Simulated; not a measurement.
Reaction (redistribution): `C[O][Ge]([CH3])([NH2])[F]` + `[NH2][GeH2][O][SiH](N)Cl` → `C[O][Ge]([CH3])([NH2])[Cl]` + `[NH2][GeH2][O][SiH](N)F`

Isolated molecules relaxed with PBE0-D4/def2-TZVP; ΔE leaves out vibrations. CCSD(T)/CBS is the MP2 limit (def2-TZVPP, def2-QZVPP) plus CCSD(T) − MP2 in def2-TZVPP, frozen cores. DFT in def2-TZVPP. B3LYP here is the variant with VWN-RPA as its local correlation; programs differ in this. For Ge outer-core shells are correlated without core-valence functions, which leaves a few kJ/mol of doubt a bond. Scalar relativity is left out up to krypton. One conformer a species, not always the lowest.

`C[O][Ge]([CH3])([NH2])[F]`:

Cartesian coordinates in Å:
```
C 1.586 -1.565 0.049
O 0.347 -1.188 0.607
Ge -0.285 0.433 0.339
C -0.749 0.854 -1.483
N -1.656 0.554 1.508
F 1.041 1.506 0.748
H 2.395 -0.894 0.357
H 1.553 -1.589 -1.048
H 1.818 -2.572 0.401
H -1.507 0.157 -1.842
H -1.141 1.870 -1.540
H 0.136 0.787 -2.115
H -2.087 1.463 1.593
H -1.453 0.184 2.426
```

`[NH2][GeH2][O][SiH](N)Cl`:

```xyz
13

N     0.497    1.878   -0.852
Ge    0.931    0.235   -1.501
O    -0.117   -1.080   -0.852
Si   -0.939   -1.134    0.534
N     0.025   -0.544    1.820
Cl   -2.587    0.110    0.526
H     0.563    1.941    0.155
H    -0.411    2.216   -1.139
H     2.357   -0.115   -1.060
H     0.704    0.204   -3.014
H    -1.462   -2.508    0.675
H     0.868   -1.037    2.070
H    -0.428   -0.166    2.637
```

`C[O][Ge]([CH3])([NH2])[Cl]`:

```xyz
14

C     1.908   -0.118    1.140
O     1.209    0.629    0.170
Ge   -0.510    0.354   -0.109
C    -0.938   -1.389   -0.820
N    -0.955    1.711   -1.223
Cl   -1.476    0.489    1.844
H     2.933    0.257    1.171
H     1.467   -0.008    2.136
H     1.943   -1.186    0.890
H    -0.423   -1.529   -1.771
H    -2.015   -1.469   -0.975
H    -0.630   -2.162   -0.116
H    -1.945    1.817   -1.394
H    -0.569    2.603   -0.942
```

`[NH2][GeH2][O][SiH](N)F`:

Cartesian coordinates in Å:
```
N -1.773 0.261 1.160
Ge -1.632 -0.312 -0.561
O -0.008 -0.989 -0.942
Si 1.417 -0.618 -0.288
N 1.544 1.078 -0.092
F 1.572 -1.193 1.196
H -1.101 0.978 1.401
H -1.730 -0.472 1.854
H -1.823 0.885 -1.501
H -2.607 -1.468 -0.796
H 2.464 -1.279 -1.092
H 1.455 1.679 -0.896
H 2.221 1.448 0.556
```

```tsv
level	ΔE (kJ/mol)
ωB97X-V	-51.7
B3LYP	-56.8
```

**Question.** What does CCSD(T)/CBS give? (An estimate is asked.)

**Answer.** Computed: -56.3 kJ/mol. The listed levels differ from it by 4.6, -0.5 kJ/mol.

Largest T1 diagnostic among the species: 0.012.

CCSD(T)/CBS has its own doubt, a few kJ/mol and more with outer-core shells, so smaller differences from it don't rank the levels.

Wall times of runs on species here (13 to 14 atoms): PBE0-D4/def2-TZVPP single point (4 runs), 3.8 to 13 s each; wB97X-V/def2-TZVPP single point (4 runs), 3 to 11 s each; MP2/def2-QZVPP single point (4 runs), 4.5 to 13 s each; CCSD(T)/def2-TZVPP single point (4 runs), 6 to 17 s each; PBE0-D4/def2-TZVP relaxation (4 runs), 20 to 57 s each. They ran on one NVIDIA H100 GPU, with 2 threads of AMD EPYC 7R13. The hosts and some GPUs were shared, so the times are rough. The program was a development build.
